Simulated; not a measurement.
Species: Bh3+. Configuration: [Rn] 5f14 6d4 (the NIST ground configuration).

All-electron calculation, scalar-relativistic Kohn-Sham, BLYP, spin-polarised, spherical densities, finite nucleus; open shells are filled with parallel spins first (spin-orbit coupling, left out, can overturn this in heavy ions); Fermi nuclear charge, rms radius 5.97 fm (estimated from 0.836 A^(1/3) + 0.57 fm). Program: a radial shooting solver on a logarithmic mesh with Libxc functionals.

Energy parts (Ry):
part                        energy
total                  -82958.8738
kinetic                105807.7536
electron-nucleus      -217297.6118
Hartree                 29782.7753
exchange-correlation    -1251.7909

Orbitals (lengths in bohr, moments of r in powers of bohr):
orbital  occ.  eigenvalue (Ry)   <1/r>
1s up       1        -12487.79   166.8
1s down     1        -12487.79   166.8
2s up       1        -2487.800   39.42
2s down     1        -2487.792   39.42
2p up       3        -1928.769   29.47
2p down     3        -1928.761   29.47
3s up       1        -659.2067   14.21
3s down     1        -659.2041   14.21
3p up       3        -508.9297   11.50
3p down     3        -508.9270   11.50
3d up       5        -408.4652   10.43
3d down     5        -408.4598   10.43
4s up       1        -184.3962   6.229
4s down     1        -184.3897   6.229
4p up       3        -135.6608   5.191
4p down     3        -135.6549   5.191
4d up       5        -97.38680   4.661
4d down     5        -97.37978   4.661
4f up       7        -60.48799   4.313
4f down     7        -60.48134   4.313
5s up       1        -46.78413   2.928
5s down     1        -46.76790   2.928
5p up       3        -30.79882   2.434
5p down     3        -30.78477   2.434
5d up       5        -17.20550   2.064
5d down     5        -17.19174   2.064
5f up       7         -4.76328   1.573
5f down     7         -4.72775   1.581
6s up       1         -9.28761   1.279
6s down     1         -9.21520   1.287
6p up       3         -5.34622  0.9819
6p down     3         -5.21097  0.9916
6d up       4         -2.33047  0.6658
6d down     0         -2.16175  0.6602

The highest occupied level is 6d up at -31.708 eV. Spin moment in Bohr magnetons: 4. The density falls to 0.001 e/bohr^3 at r = 3.63 bohr. For comparison, the ionisation energy in NIST's Atomic Spectra Database is 37.3 eV (semi-empirical). In exact Kohn-Sham theory the highest level is minus the ionisation energy, but local and semilocal functionals leave it too shallow, through self-interaction and a potential that decays too fast; potentials with the right tail come closer. The spin density at the nucleus is -120.7 e/bohr^3 (1s -0.6, 2s -7.3, 3s 2.6, 4s 4.5, 5s 0.6, 6s -120.5).

The run behind this took 0.34 s of wall time on one thread (processor not recorded).
